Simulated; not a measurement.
All-electron atom: Sm+ in [Kr] 4d10 4f6 5s1.5 5p6 6s1 5d0.5 (fractional occupations, a model configuration).

Calculated with a radial shooting solver on a logarithmic mesh with Libxc functionals: Dirac Kohn-Sham, SOGGA, spin-unpolarised, spherical densities, point nucleus; open shells are shared between the two j in proportion to 2j + 1.

Energy parts (eV):
part                      energy
total                 -283797.19
kinetic                307738.54
electron-nucleus      -695078.39
Hartree                109854.07
exchange-correlation    -6311.41

Orbitals (lengths in bohr, moments of r in powers of bohr; <r^-3> diverges for s and p1/2; r(max) is where P^2 peaks; r(90%) holds 90 % of the orbital's charge):
orbital	occ.	eigenvalue (eV)	r(90%)	r(max)	<r>	<r^-3>	small-component weight
1s1/2	2	-46621.93	0.0411	0.01449	0.02275	-	5.31e-02
2s1/2	2	-7621.644	0.150	0.08233	0.09651	-	1.17e-02
2p1/2	2	-7225.110	0.133	0.06237	0.08074	-	1.17e-02
2p3/2	4	-6622.612	0.142	0.06801	0.08737	8884	1.09e-02
3s1/2	2	-1675.648	0.374	0.2339	0.2546	-	3.66e-03
3p1/2	2	-1505.007	0.367	0.2210	0.2443	-	3.60e-03
3p3/2	4	-1383.020	0.385	0.2330	0.2570	1855	3.37e-03
3d3/2	4	-1086.958	0.357	0.1857	0.2286	309.4	3.25e-03
3d5/2	6	-1060.455	0.363	0.1891	0.2326	277.2	3.19e-03
4s1/2	2	-339.0516	0.833	0.5399	0.5793	-	1.15e-03
4p1/2	2	-273.6525	0.864	0.5456	0.5934	-	1.08e-03
4p3/2	4	-246.8417	0.906	0.5714	0.6225	408.4	9.99e-04
4d3/2	4	-139.2181	1.00	0.5830	0.6650	57.26	8.39e-04
4d5/2	6	-134.4299	1.02	0.5914	0.6754	50.64	8.18e-04
4f5/2	2.57143	-10.5287	1.71	0.6108	0.9757	6.383	4.44e-04
4f7/2	3.42857	-9.9779	1.74	0.6160	0.9919	6.151	4.35e-04
5s1/2	1.5	-50.8190	2.02	1.259	1.404	-	2.43e-04
5p1/2	2	-33.1634	2.31	1.376	1.579	-	1.92e-04
5p3/2	4	-29.5351	2.45	1.452	1.671	54.52	1.72e-04
5d3/2	0.2	-7.9641	4.21	2.016	2.664	3.194	6.86e-05
5d5/2	0.3	-7.7050	4.31	2.060	2.727	2.759	6.54e-05
6s1/2	1	-8.6320	5.55	3.375	3.828	-	3.43e-05
6p1/2	0	-5.6132	6.89	4.122	4.726	-	2.23e-05
6p3/2	0	-5.2717	7.20	4.330	4.953	5.226	2.06e-05

The highest occupied level is 5d5/2 at -7.705 eV. The density falls to 0.001 e/bohr^3 at r = 4.62 bohr. Summed over all electrons, <r^2> = 60.23 bohr^2, which gives a Langevin (diamagnetic) susceptibility term of -47.7 x 10^-6 cm^3/mol.

Run time: the calculation behind this took 0.28 s (wall time) on one thread (processor not recorded).
